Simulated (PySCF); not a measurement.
Species: TaCp2(NH2)2, C10H14N2Ta (doublet state).
Cartesian coordinates in Å at the PBE0-D3(BJ)/def2-SVP level; atoms count from 1:
```
atom  x, y, z in Å
Ta1    0.2892    0.0051   -0.0025
C2    -1.7343    0.1451    1.3826
C3    -0.8191    1.1191    1.8546
C4     0.2745    0.4205    2.4444
C5     0.0408   -0.9591    2.3109
C6    -1.1922   -1.1444    1.6376
H7    -2.6935    0.3541    0.9145
H8    -0.9548    2.1993    1.8291
H9     1.1689    0.8756    2.8619
H10    0.7262   -1.7491    2.6088
H11   -1.6509   -2.1000    1.3880
C12   -1.3767    0.9370   -1.6598
C13   -1.6300   -0.4538   -1.5224
C14   -0.4938   -1.1629   -1.9798
C15    0.4568   -0.1989   -2.4268
C16   -0.0938    1.0861   -2.2306
H17   -2.0475    1.7458   -1.3733
H18   -2.5383   -0.9030   -1.1259
H19   -0.3844   -2.2451   -2.0278
H20    1.4532   -0.4170   -2.8027
H21    0.4107    2.0290   -2.4293
N22    1.7859    1.3736    0.1109
H23    1.6676    2.3665    0.2846
H24    2.7243    1.1956   -0.2379
N25    1.8727   -1.2679   -0.0242
H26    2.7757   -1.0223    0.3734
H27    1.8099   -2.2746   -0.1376
```

Theory: PBE0-D3(BJ)/def2-SVP geometry optimisation, gas phase, def2 core potentials past Kr (PySCF 2.14.0).

Masses are those of the commonest isotopes; rigid-rotor values at the optimised geometry. The values belong to one conformer.

Q: What are A, B and C (GHz)?

A: Ia = 452.77, Ib = 690.22, Ic = 790.47 u·Å²; 505379 MHz·u·Å²/I gives 1116, 732.2 and 639.3 MHz, that is A = 1.1162, B = 0.7322, C = 0.6393 GHz.

Q: What kind of rotor is it?

A: An asymmetric top; Ray's κ = -0.611.

Q: Is it planar, by Δ = Ic − Ia − Ib?

A: Not planar: Δ = Ic − Ia − Ib = -352.53 u·Å². For a rigid frame Δ = −2 Σ m c², so Σ m c² = 176.26 u·Å² lies off the ab plane: 39.87 from hydrogen and 136.39 from heavier atoms. The atom farthest from that plane is 2.33 Å away.

Q: Give the other two planar moments, Paa and Pbb, and the rms extents of the mass along the axes.

A: Paa = Σ m a² = (Ib + Ic − Ia)/2 = 513.96 and Pbb = Σ m b² = (Ia + Ic − Ib)/2 = 276.51 u·Å². With the mass M = 343.06 u, the rms extents √(P/M) along a, b and c are 1.22, 0.90, 0.72 Å.

Q: Which types of transition are allowed, and where do some lines up to J = 3 fall?

A: The dipole components are |μa| = 0.08 D, |μb| = 0.24 D, |μc| = 0.04 D. Intensities carry the squares of the components, which stand as 0.11 : 1.00 : 0.03 (a : b : c). Some lines, for components of 0.1 D or more:

```csv
type,branch,"J(Ka,Kc)",MHz,lower level (cm⁻¹)
b,Q,"3(2,1) ← 3(1,2)",1095,0.298
b,Q,"2(2,0) ← 2(1,1)",1167,0.156
b,Q,"2(2,1) ← 2(1,2)",1431,0.147
b,Q,"3(2,2) ← 3(1,3)",1578,0.279
b,R,"1(1,1) ← 0(0,0)",1756,0.000
b,Q,"3(3,0) ← 3(2,1)",2090,0.334
b,Q,"3(3,1) ← 3(2,2)",2161,0.332
b,R,"2(0,2) ← 1(1,1)",2344,0.059
b,R,"2(1,2) ← 1(0,1)",3034,0.046
b,R,"3(1,2) ← 2(2,1)",3092,0.195
b,R,"3(0,3) ← 2(1,2)",3751,0.147
b,R,"3(2,2) ← 2(1,1)",5267,0.156
b,R,"3(3,1) ← 2(2,0)",6260,0.195
b,R,"3(3,0) ← 2(2,1)",6277,0.195
```

Q: Estimate the classical rotational partition function at 10 K, 200 K and 298.15 K.

A: Point group C1, symmetry number σ = 1; q = (√π/σ)·√((kT/h)³/(ABC)), k/h = 20836.6 MHz/K: 7380 at 10 K, 660000 at 200 K, 1200000 at 298.15 K.

For this open shell read J as N, the rotation without spin; fine and hyperfine splittings come on top. No PBE0-D3(BJ)/def2-SVP frequencies stand behind this structure, so it isn't proved a minimum. ⟨S²⟩ = 0.754 (exact for a doublet: 0.75). Zero-point vibration and centrifugal distortion are left out. A rigid rotor knows nothing of inversion at nitrogen, which can split or shift real lines. Quadrupole hyperfine structure (14N) is left out.

Hardware: one thread of an Intel Xeon at 2.50 GHz (shared host). Cost: 91 min wall, 81 min CPU, 2.0 GiB resident at most. That covers the optimisation of the geometry.
